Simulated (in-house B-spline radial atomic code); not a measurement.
A calculation on Hs⁸⁺: its settings, and results tabulated from the run. Level of theory: Dirac-Kohn-Sham BHandHLYP, spherical fractional occupations, exact exchange averaged over the configuration, Fermi nucleus of rms radius 5.96664 fm; calculated with a B-spline radial code for spherical atoms.

Command:
```bash
python run_scf.py task.json out
```
Settings (nuclear radius in fm, mass in u):
```
Z                108
configuration    [Rn] 5f14
hamiltonian      dirac
method           bhandhlyp
spin_polarised   False
nucleus          fermi
rms_radius       5.96664
atomic_mass      269.13365
speed_of_light   137.035999084
exact_exchange   averaged over the configuration
```

Output (hartree, bohr):
```
 radial grid: 67 intervals, B-splines of order 8, outer radius 22.069 bohr

 iter        energy (Eh)    residual
    1      -42798.535723    3.32e+00
    2      -42824.719663    9.44e-01
    3      -42838.816991    2.26e-01
    4      -42839.444669    7.21e-02
    5      -42839.503565    2.11e-02
    6      -42839.509339    5.14e-03
    7      -42839.509760    1.12e-03
    8      -42839.509796    9.98e-05
    9      -42839.509796    3.36e-06
   10      -42839.509796    2.49e-07

 total energy                    -42839.50980
 kinetic                           58787.3777
 electron-nucleus                -116069.1791
 Hartree                           15083.4741
 exact exchange                     -312.9367
 exchange-correlation               -328.2457

 first-order corrections (not in the total)
   Gaunt                            76.8749
   retardation                      -7.8702
   frequency dependence             -2.1548
   self-energy                      71.6038
   Uehling                         -23.7710
   Wichmann-Kroll                    1.4678
   recoil                            0.0441

 orbital      occ     eigenvalue          <r>       <r^2>       <1/r>       <r^4>     <1/r^3>       r_max    small
 1s1/2      2.000     -6397.7372    0.0105195 0.000160088     169.821 7.87062e-08           -    0.005811  1.88e-01
 2s1/2      2.000     -1284.2128    0.0431837  0.00228839     44.8848 9.69035e-06           -     0.03714  4.59e-02
 2p1/2      2.000     -1247.6624     0.033893   0.0014997     45.2242 5.17304e-06           -     0.02484  4.63e-02
 2p3/2      4.000      -922.9346    0.0465553  0.00264818      27.516 1.38771e-05     68408.8     0.03612  3.59e-02
 3s1/2      2.000      -345.0713     0.113845   0.0150207     15.8809 0.000346765           -      0.1063  1.61e-02
 3p1/2      2.000      -327.6847     0.105664   0.0132031     15.8687 0.000283001           -     0.09713  1.61e-02
 3p3/2      4.000      -249.5405     0.128194   0.0191652     11.1626 0.000576758     18464.7       0.119  1.30e-02
 3d3/2      4.000      -222.5943     0.109557   0.0141041     11.0535 0.000350858     3097.86     0.09034  1.29e-02
 3d5/2      6.000      -208.6727     0.115812   0.0156331     10.2973 0.000422221     2130.64     0.09582  1.22e-02
 4s1/2      2.000      -100.0828     0.244633   0.0677834     6.77198  0.00657059           -      0.2355  6.17e-03
 4p1/2      2.000       -91.7156     0.240555   0.0661165     6.68281  0.00639736           -      0.2301  6.09e-03
 4p3/2      4.000       -69.6781     0.281752   0.0902658      5.0976   0.0117926     5344.19      0.2703  4.94e-03
 4d3/2      4.000       -56.6458     0.273805   0.0863787     4.92457   0.0113585     869.287      0.2565  4.70e-03
 4d5/2      6.000       -52.9411     0.285115   0.0934299     4.65554    0.013225     577.767      0.2672  4.45e-03
 5s1/2      2.000       -28.1048     0.489711    0.268393     3.09627    0.100217           -      0.4727  2.25e-03
 5p1/2      2.000       -24.4269     0.500023    0.281093     2.98919    0.111691           -      0.4788  2.14e-03
 5p3/2      4.000       -18.3454       0.5826    0.381034     2.38214    0.205244     1451.43      0.5554  1.68e-03
 4f5/2      6.000       -35.8117     0.265121   0.0812364     4.43077   0.0111979      154.67      0.2198  4.09e-03
 4f7/2      8.000       -34.7456      0.27042   0.0843612     4.33044   0.0120182     141.145      0.2244  3.98e-03
 5d3/2      4.000       -12.9492     0.623259    0.440447     2.17048      0.2863     209.147      0.5785  1.45e-03
 5d5/2      6.000       -12.0593     0.649319    0.477754     2.06061    0.336946     135.944      0.6013  1.35e-03
 6s1/2      2.000        -7.9497      1.01667     1.14994     1.36279     1.84213           -      0.9552  6.40e-04
 6p1/2      2.000        -6.6221      1.08384     1.31033     1.26488      2.4226           -       1.007  5.66e-04
 6p3/2      4.000        -5.3382      1.27958     1.82072     1.02147     4.64196     289.752       1.188  4.11e-04
 5f5/2      6.000        -5.7600     0.778104    0.704547     1.66756    0.831368     25.3811      0.6626  9.28e-04
 5f7/2      8.000        -5.5888     0.796226    0.737786     1.62513    0.913212     22.6848      0.6761  8.90e-04
```

Run time, properties included: 4.3 s on 1 thread of Arm Neoverse N1, on a shared host.

For the Dirac Hamiltonian the kinetic term is c α·p + (β - 1)c².
